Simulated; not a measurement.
Program: an electronic-structure code. Geometries: PBE0-D4/def2-TZVP. ΔE: electronic, gas phase. CCSD(T)/CBS is the MP2 limit (def2-TZVPP, def2-QZVPP) plus CCSD(T) − MP2 in def2-TZVPP, frozen cores. DFT in def2-TZVPP. B3LYP here is the variant with VWN-RPA as its local correlation; programs differ in this. For Se outer-core shells are correlated without core-valence functions, which leaves a few kJ/mol of doubt a bond. Scalar relativity is left out up to krypton. Each species was taken in one conformer, which may not be the lowest.

Consider the ligand exchange at a B–C bond: `B[C@@H]1C[Si@@H]1F` + `CC[SeH]` → `B[Se]CC` + `F[SiH]1CC1`.

`B[C@@H]1C[Si@@H]1F`:

Z-matrix (Å, degrees):
```
C
C 1 1.563
Si 1 1.884 2 62.3
B 1 1.499 2 124.0 3 -87.8
H 1 1.089 2 115.5 3 101.5
H 2 1.085 1 115.4 3 -114.1
H 2 1.086 1 114.0 3 112.5
F 3 1.589 1 122.9 2 -105.5
H 3 1.470 1 118.9 2 111.6
H 4 1.197 1 119.8 2 -179.9
H 4 1.200 1 120.6 2 4.1
```

`CC[SeH]`:

```xyz
9

C    -0.273    0.233    0.915
C     0.573    0.199   -0.338
Se    0.251   -1.365   -1.472
H    -0.017    1.107    1.523
H    -0.120   -0.663    1.518
H    -1.336    0.296    0.672
H     1.636    0.129   -0.100
H     0.434    1.089   -0.951
H    -1.148   -1.025   -1.766
```

`B[Se]CC`:

```xyz
11

B     0.283    2.190   -0.138
Se   -1.223    1.104    0.191
C    -0.601   -0.640   -0.464
C     0.247   -1.374    0.550
H     1.257    1.729   -0.652
H     0.202    3.334    0.184
H    -1.507   -1.195   -0.710
H    -0.057   -0.448   -1.388
H     0.542   -2.353    0.160
H    -0.297   -1.533    1.484
H     1.154   -0.814    0.782
```

`F[SiH]1CC1`:

```xyz
9

F     0.800    0.228   -2.191
Si   -0.050   -0.392   -0.992
C    -0.588    0.680    0.378
C     0.598   -0.305    0.707
H    -0.849   -1.521   -1.498
H    -0.321    1.732    0.377
H    -1.524    0.493    0.896
H     1.552    0.176    0.897
H     0.383   -1.091    1.425
```

**Question.** Is it downhill or uphill in electronic energy at CCSD(T)/CBS, and by how much? (Estimate.)

**Answer.** Computed: Downhill: ΔE = -48.8 kJ/mol.

**Question.** What do these levels give: ωB97X-V, B2PLYP, PBE, r2SCAN, B3LYP, HF/def2-TZVPP, MP2/def2-TZVPP, SCS-MP2/def2-TZVPP, MP2/def2-QZVPP, SCS-MP2/def2-QZVPP, HF/CBS(def2), MP2/CBS(def2)? (Best estimate.)

**Answer.** The calculation gave: ωB97X-V -45.2, B2PLYP -47.8, PBE -47.0, r2SCAN -46.0, B3LYP -46.6, HF/def2-TZVPP -46.9, MP2/def2-TZVPP -48.5, SCS-MP2/def2-TZVPP -48.0, MP2/def2-QZVPP -48.2, SCS-MP2/def2-QZVPP -47.7, HF/CBS(def2) -45.7, MP2/CBS(def2) -48.6 kJ/mol.

Largest T1 diagnostic among the species: 0.012.

Wall-clock times of runs on species here (9 to 11 atoms): PBE0-D4/def2-TZVPP single point (4 runs), 2.6 to 4.6 s each on 2 to 4 threads; wB97X-V/def2-TZVPP single point (4 runs), 7 to 11 s each on 2 to 4 threads; MP2/def2-QZVPP single point (4 runs), 20 to 33 s each on 2 to 4 threads; PBE0-D4/def2-TZVP relaxation (4 runs), 22 s to 1.9 min each on 2 to 4 threads; CCSD(T)/def2-TZVPP single point (4 runs), 58 s to 3.3 min each on 2 to 4 threads; PBE0-D4/def2-TZVP vibrational analysis (2 runs), 2.2 to 2.3 min each on 2 threads. They ran on various Arm Neoverse and Intel Xeon processors (where recorded). Some hosts were shared, so the times are rough. The program was a development build.
